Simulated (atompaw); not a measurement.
**Pseudopotential generation for thulium (Tm): PAW (atompaw), PBEsol, scalar-relativistic.**

thulium (Tm), PAW, made with atompaw 4.2.0.5 (PBEsol, scalar-relativistic). Core [Kr] 4d10, reference 4f13 5s2 5p6 5d0 6s2 6p0. Waves: 5s (bound): rc 1.55 bohr; 6s (bound): rc 1.95 bohr; 5p (bound): rc 2.50 bohr; 6p (bound, empty): rc 2.80 bohr; 5d (bound, empty): rc 3.00 bohr; 5d channel at 2.1 Ry: rc 3.00 bohr; 4f (bound): rc 0.75 bohr; 4f channel at 0.15 Ry: rc 0.75 bohr. Local part: bessel scheme, radius 2.10 bohr. Core correction: smooth core density matched at 2.80 bohr. Augmentation charge: sinc compensation charge, radius 2.85 bohr; PAW radius 3.00 bohr; waves and projectors: custom rrkj vanderbiltortho.

All-electron outer shells of the reference configuration (PBEsol, scalar-relativistic, ld1.x):

```
shell  level (eV)  outermost node (bohr)  outermost maximum (bohr)
   4p     -325.97                   0.26                      0.49
   4d     -171.48                   0.24                      0.50
   5s      -53.42                   0.59                      1.10
   5p      -26.94                   0.64                      1.26
   6s       -3.89                   1.49                      3.33
   4f       -3.14                      –                      0.50
   6p       -1.10                   1.84                      4.67
   5d       -0.80                   0.72                      2.10
```

Q: Estimate the cutoffs (Ry, on a coarse ladder) from which the occupation-weighted sum of valence levels, in a spherical-Bessel basis at the reference potential, stays within 10 and 1 mRy of its value at 400 Ry.

A: over 300 Ry and over 300 Ry.

Q: Does the potential have ghost states?

A: No extra level below or beside the all-electron valence levels (s, p, d, f tested).

Q: Is the overlap operator S = 1 + Σ q|β⟩⟨β| positive definite (Bessel basis up to 400 Ry)?

A: Yes: its lowest eigenvalue is 0.07 (s channel).

Q: Which valence shell sets the plane-wave cutoff?

A: 4f: its level needs over 300 Ry to come within 1 mRy, against 21 Ry for 6s.

Cost: the atompaw run behind this took 83 s on one thread (processor not recorded).
